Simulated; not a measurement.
Computed with an electronic-structure code on PBE0-D4/def2-TZVP structures; ΔE is electronic, products minus reactants. CCSD(T)/CBS is the MP2 limit (def2-TZVPP, def2-QZVPP) plus CCSD(T) − MP2 in def2-TZVPP, frozen cores. DFT in def2-TZVPP. B3LYP here is the variant with VWN-RPA as its local correlation; programs differ in this. Each species was taken in one conformer, which may not be the lowest.

`[SiH3][SiH]1BO1` + `B[Si](C)(N)O` → `C[Si](N)(O)[SiH3]` + `B[SiH]1BO1`  (redistribution)

```csv
level,ΔE (kJ/mol),difference from CCSD(T)/CBS
r2SCAN-D4,-23.1,-9.6
PBE0-D4,-19.1,-5.6
ωB97X-V,-10.9,2.6
B2PLYP,-14.7,-1.2
PBE,-23.9,-10.4
B3LYP,-16.7,-3.2
HF/def2-TZVPP,-3.1,10.4
HF/def2-QZVPP,-3.3,10.2
HF/CBS(def2),-3.3,10.2
MP2/CBS(def2),-11.4,2.1
CCSD(T)/CBS,-13.5,0
```

Largest T1 diagnostic among the species: 0.021, so the coupled-cluster value is less sure than usual.

From PBE to PBE0 (25 % exact exchange), in def2-TZVPP and without D4, ΔE moves by +5.8 kJ/mol. In def2-TZVPP, CCSD(T) changes the Hartree–Fock value by −10.0 kJ/mol (the triples alone add −2.8 kJ/mol) and MP2 changes it by −8.0 kJ/mol.

CCSD(T)/CBS has its own doubt, a few kJ/mol and more with outer-core shells, so smaller differences from it don't rank the levels.

Wall times of runs on species here (8 to 14 atoms): PBE0-D4/def2-TZVPP single point (4 runs), 2.8 to 4.3 s each on 2 to 4 threads, plus one NVIDIA H100 GPU for one of the runs; PBE0-D4/def2-TZVP vibrational analysis (3 runs), 89 s to 3 min each on 2 to 4 threads. They ran on various AMD EPYC and Arm Neoverse processors. The hosts and some GPUs were shared, and the program was a development build.
